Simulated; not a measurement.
Input (CCSD(T)/STO-3G):

Input:
```yaml
crystal:
  periodic: [false, false, false]
  atoms:
    - {symbol: C, position_ang: [1.49283847, 0.11803120, 0.55134312]}
    - {symbol: C, position_ang: [1.16184014, 0.76198898, -0.60934125]}
    - {symbol: O, position_ang: [-0.14198325, 0.55123844, -0.92403923]}
    - {symbol: C, position_ang: [-0.68484165, -0.25804537, 0.06303390]}
    - {symbol: C, position_ang: [0.33068342, -0.53717572, 0.99505878]}
    - {symbol: C, position_ang: [-2.00189838, -0.62259058, -0.01985084]}
    - {symbol: H, position_ang: [2.46199795, 0.12242251, 1.02121487]}
    - {symbol: H, position_ang: [1.72123633, 1.37892661, -1.29021849]}
    - {symbol: H, position_ang: [0.21271719, -1.14361675, 1.87678564]}
    - {symbol: H, position_ang: [-2.61878457, -0.28921796, -0.83986148]}
    - {symbol: H, position_ang: [-2.43303289, -1.25167297, 0.74293099]}
basis:
  gaussian:
    orbitals: STO-3G
magnetization: {spin_polarized: true, initial_magnetization: 1}
correlation: {method: ccsd_t, electrons: outside_noble_gas}
```

End of the output:

```
cycle   3  -9.68553927 eV  change   -4.0e-1 eV  update   4.3e-2
cycle   4  -9.74241509 eV  change   -5.7e-2 eV  update   1.9e-2
cycle   5  -9.75749755 eV  change   -1.5e-2 eV  update   6.1e-3
cycle   6  -9.76233573 eV  change   -4.8e-3 eV  update   2.5e-3
cycle   7  -9.76226398 eV  change    7.2e-5 eV  update   1.2e-3
cycle   8  -9.76376968 eV  change   -1.5e-3 eV  update   5.4e-4
cycle   9  -9.76436912 eV  change   -6.0e-4 eV  update   2.9e-4
cycle  10  -9.76410761 eV  change    2.6e-4 eV  update   1.2e-4
cycle  11  -9.76403700 eV  change    7.1e-5 eV  update   6.8e-5
cycle  12  -9.76403388 eV  change    3.1e-6 eV  update   3.3e-5
cycle  13  -9.76409532 eV  change   -6.1e-5 eV  update   1.7e-5
cycle  14  -9.76409043 eV  change    4.9e-6 eV  update   8.5e-6
coupled cluster: 0.08 GiB planned
perturbative correction -0.24419126 eV, -0.0089738632 hartree
Total energy: -7186.51078458 eV, -264.0994001412 hartree
```

The determinant is spin-contaminated: <S^2> is 1.26 against 0.75 for a pure state.
